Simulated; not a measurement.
Neutral meitnerium, 109 electrons, occupied as [Rn] 5f14 6d(up 3.5, down 3.5) 7s(up 1, down 1) (fractional occupations, a model configuration).

Method: scalar-relativistic Kohn-Sham, PBE, spin-polarised, spherical densities, finite nucleus; Fermi nuclear charge, rms radius 6.02 fm (estimated from 0.836 A^(1/3) + 0.57 fm); computed with a radial shooting solver on a logarithmic mesh with Libxc functionals.

Energy parts (Ry):
part                        energy
total                  -87178.6559
kinetic                112755.6818
electron-nucleus      -229988.0547
Hartree                 31349.0387
exchange-correlation    -1295.3217

Orbitals (lengths in bohr, moments of r in powers of bohr; <r^-3> diverges for s and p1/2; r(90%) holds 90 % of the orbital's charge):
1s: occ. 2; eigenvalue (Ry) -13117.32; r(90%) 0.0196
2s: occ. 2; eigenvalue (Ry) -2634.421; r(90%) 0.0685
2p: occ. 6; eigenvalue (Ry) -2017.859; <r^-3> 101800; r(90%) 0.0708
3s: occ. 2; eigenvalue (Ry) -700.2495; r(90%) 0.167
3p: occ. 6; eigenvalue (Ry) -535.0329; <r^-3> 26480; r(90%) 0.182
3d: occ. 10; eigenvalue (Ry) -428.6578; <r^-3> 2420; r(90%) 0.173
4s: occ. 2; eigenvalue (Ry) -196.4704; r(90%) 0.344
4p: occ. 6; eigenvalue (Ry) -142.9403; <r^-3> 7588; r(90%) 0.386
4d: occ. 10; eigenvalue (Ry) -102.4276; <r^-3> 651.5; r(90%) 0.408
4f: occ. 14; eigenvalue (Ry) -63.94726; <r^-3> 152.6; r(90%) 0.402
5s: occ. 2; eigenvalue (Ry) -49.17008; r(90%) 0.673
5p: occ. 6; eigenvalue (Ry) -31.52489; <r^-3> 2113; r(90%) 0.780
5d: occ. 10; eigenvalue (Ry) -16.99690; <r^-3> 158.1; r(90%) 0.902
6s: occ. 2; eigenvalue (Ry) -8.23177; r(90%) 1.41
6p: occ. 6; eigenvalue (Ry) -3.72006; <r^-3> 386.1; r(90%) 1.80
5f: occ. 14; eigenvalue (Ry) -3.67575; <r^-3> 25.28; r(90%) 1.18
7s: occ. 2; eigenvalue (Ry) -0.59457; r(90%) 3.97
6d: occ. 7; eigenvalue (Ry) -0.43328; <r^-3> 13.81; r(90%) 3.09

The highest occupied level is 6d at -5.895 eV. The electron density at the nucleus is 3.075e+07 e/bohr^3 (large components only). The density falls to 0.001 e/bohr^3 at r = 4.54 bohr. Summed over all electrons, <r^2> = 81.97 bohr^2, which gives a Langevin (diamagnetic) susceptibility term of -64.9 x 10^-6 cm^3/mol.

Cost: the calculation behind this took 0.34 s on one thread (processor not recorded).
